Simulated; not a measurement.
CH₅ClFNSi (`FCN[SiH2]Cl`). Total charge 0; spin multiplicity 1.

```xyz
10

F    -0.9095    0.3070    2.1438
C    -1.1144   -0.1006    0.8285
N     0.0750   -0.5722    0.2384
Si    1.0713    0.3214   -0.8241
Cl    0.5849    0.0445   -2.8103
H    -1.8845   -0.8753    0.8680
H    -1.4904    0.7695    0.2841
H     0.3270   -1.5148    0.4900
H     0.8730    1.7585   -0.5448
H     2.4675   -0.1380   -0.6736
```

Task: List the harmonic frequencies (cm⁻¹, unscaled) at PBE0-D4/def2-TZVP. (Estimate.)

Result: The calculation gave: 37, 65, 197, 269, 413, 527, 532, 619, 773, 827, 892, 924, 1011, 1088, 1203, 1288, 1418, 1451, 1515, 2260, 2275, 3062, 3116, 3629.

Task: Is this a minimum?

Result: Yes, all 24 modes are real.

Task: Give the ideal-gas thermochemistry at 298.15 K and 1 bar (rigid rotor, harmonic oscillator; point group C1, symmetry number 1).

Result: Zero-point energy 175.8 kJ/mol; H(298) − E = 196.0 kJ/mol; entropy 354.1 J/(mol·K), of which translation 167.9, rotation 115.4, vibration 70.8; G(298) − E = 90.4 kJ/mol. Modes under 100 cm⁻¹ are hindered rotations or soft bends, so the harmonic entropy is rough.

Task: And at 400, 500, 600, 800 and 1000 K?

Result: 
```
T (K)  H − E (kJ/mol)  S (J/mol/K)  G − E (kJ/mol)
  400           207.2        386.3            52.7
  500           220.1        415.0            12.6
  600           234.4        441.1           -30.2
  800           266.5        487.1          -123.2
 1000           302.0        526.7          -224.7
```

Wall times of runs on this molecule (10 atoms): PBE0-D4/def2-TZVP relaxation, 36 s; PBE0-D4/def2-TZVP vibrational analysis, 76 s. They ran on 4 threads of Arm Neoverse V1 (where recorded). Some hosts were shared with other jobs. The program was a development build.
